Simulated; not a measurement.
Basis sets compared for fac-VBr3(THF)3 (C₁₂H₂₄Br₃O₃V). Charge 0, multiplicity 3. Geometry PBE-D4/def2-SVP. The program on 4 threads of AMD EPYC 7R13 on a shared host and a share (37 GiB) of an NVIDIA H100 80GB HBM3; times are rough, and most runs start from earlier orbitals.

```xyz
43

Br   -2.637   -2.219   -0.738
Br   -0.441   -2.726    2.189
Br   -2.805    0.114    2.125
C     1.914   -0.175    1.316
C     2.741    0.436    2.440
C     1.778    0.302    3.626
C     0.441    0.663    2.995
C    -0.829    2.173   -0.038
C    -1.556    3.243   -0.842
C    -2.932    2.593   -1.030
C    -2.565    1.143   -1.311
C     0.333   -0.832   -2.155
C     1.170   -1.739   -3.048
C     0.894   -3.112   -2.425
C     0.921   -2.798   -0.936
O     0.539    0.212    1.602
O    -1.336    0.905   -0.546
O     0.414   -1.425   -0.826
V    -1.126   -0.924    0.683
H     2.169    0.189    0.302
H     1.970   -1.285    1.333
H     3.702   -0.095    2.586
H     2.966    1.504    2.233
H     1.751   -0.749    3.981
H     2.030    0.957    4.483
H    -0.434    0.164    3.452
H     0.262    1.760    2.978
H     0.272    2.174   -0.154
H    -1.083    2.236    1.042
H    -1.591    4.212   -0.307
H    -1.061    3.409   -1.822
H    -3.517    2.654   -0.089
H    -3.531    3.042   -1.846
H    -3.318    0.404   -0.981
H    -2.331    0.966   -2.383
H     0.694    0.213   -2.087
H    -0.734   -0.833   -2.465
H     0.871   -1.665   -4.112
H     2.249   -1.483   -2.976
H    -0.117   -3.468   -2.712
H     1.633   -3.888   -2.705
H     0.278   -3.447   -0.314
H     1.953   -2.808   -0.521
```

Single mean-field runs in def2-SVP, def2-TZVP are fitted with def2-universal-jkfit. Another isomer (triplet) lies 0.30 eV lower at PBE0-D4/def2-TZVP; other spin states weren't run for this one.

Binding counts from free atoms (Br doublet, C triplet, O triplet, V quartet, H doublet) in the same basis, without a counterpoise term.

```tsv
level	functions	energy (Eh)	HOMO (eV)	LUMO (eV)	binding per atom (eV)	wall time
PBE-D4/def2-SVP	457	-9360.2858	-3.96	-3.60	–	5.5 s
PBE0-D4/def2-SVP	457	-9360.6548	-6.29	-2.68	4.24	7 s
```

Problem. Estimate the rows for PBE-D4/def2-TZVP (with forces), PBE0-D4/def2-TZVP.

Solution. 
```csv
level,functions,energy (Eh),HOMO (eV),LUMO (eV),binding per atom (eV),wall time
PBE-D4/def2-TZVP (with forces),798,-9362.1010,-4.11,-3.76,–,9 s
PBE0-D4/def2-TZVP,798,-9362.4555,-6.38,-2.73,–,16 s
```
